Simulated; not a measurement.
Species: C5H5, SMILES `c1cc[cH-]c1` (charge -1, multiplicity 1).

Q: Give a relaxed geometry from PBE0-D3(BJ)/def2-SVP.

A: The relaxation ends at a planar, regular five-membered ring (the cyclopentadienyl anion).
Z-matrix (Å, degrees):
```
C
H 1 1.0957
C 1 1.4127 2 126.00
H 3 1.0957 1 126.00 2 0.01
C 3 1.4127 4 126.00 1 -179.99
H 5 1.0957 3 126.00 4 -0.01
C 5 1.4127 6 126.00 3 179.99
H 7 1.0957 5 126.00 6 0.01
C 7 1.4127 8 126.00 5 -179.99
H 9 1.0957 7 126.00 8 -0.01
```
